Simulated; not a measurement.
Problem. All-electron atom: Ra3+ in [Hg] 6p5 (the NIST ground configuration). Calculated with a radial shooting solver on a logarithmic mesh with Libxc functionals: Dirac Kohn-Sham, PBE, spin-unpolarised, spherical densities, point nucleus; open shells fill j = l - 1/2 first. Some entries of the table are withheld. Estimate them.

| orbital | occ. | eigenvalue (eV) | <r> (bohr) |
|---|---|---|---|
| 1s1/2 | 2 | -104047.7 | 0.01455 |
| 2s1/2 | 2 | -19120.79 | 0.06041 |
| 2p1/2 | 2 | -18407.03 | 0.04921 |
| 2p3/2 | 4 | -15330.34 | 0.05890 |
| 3s1/2 | 2 | -4760.118 | 0.1571 |
| 3p1/2 | 2 | -4437.174 | 0.1480 |
| 3p3/2 | 4 | -3736.782 | 0.1655 |
| 3d3/2 | 4 | -3218.916 | (1) |
| 3d5/2 | 6 | -3073.761 | (2) |
| 4s1/2 | 2 | -1185.919 | (3) |
| 4p1/2 | 2 | (4) | 0.3429 |
| 4p3/2 | 4 | (5) | 0.3786 |
| 4d3/2 | 4 | -634.3229 | 0.3779 |
| 4d5/2 | 6 | -601.2206 | 0.3888 |
| 4f5/2 | 6 | -300.1410 | 0.3850 |
| 4f7/2 | 8 | -291.9103 | 0.3906 |
| 5s1/2 | 2 | -265.5493 | (6) |
| 5p1/2 | 2 | (7) | 0.7679 |
| 5p3/2 | 4 | (8) | 0.8490 |
| 5d3/2 | 4 | -96.1830 | 0.9772 |
| 5d5/2 | 6 | -90.6143 | 1.008 |
| 6s1/2 | 2 | -57.9378 | 1.650 |
| 6p1/2 | 2 | -43.4082 | 1.851 |
| 6p3/2 | 3 | -37.1866 | 2.060 |

Solution. 
(1) 3d3/2 <r> (bohr): 0.1431
(2) 3d5/2 <r> (bohr): 0.1484
(3) 4s1/2 <r> (bohr): 0.3436
(4) 4p1/2 eigenvalue (eV): -1042.665
(5) 4p3/2 eigenvalue (eV): -864.3615
(6) 5s1/2 <r> (bohr): 0.7321
(7) 5p1/2 eigenvalue (eV): -212.3487
(8) 5p3/2 eigenvalue (eV): -173.2226

The run behind this took 0.27 s on one thread of Intel Xeon Platinum 8259CL. The host was shared with other jobs.
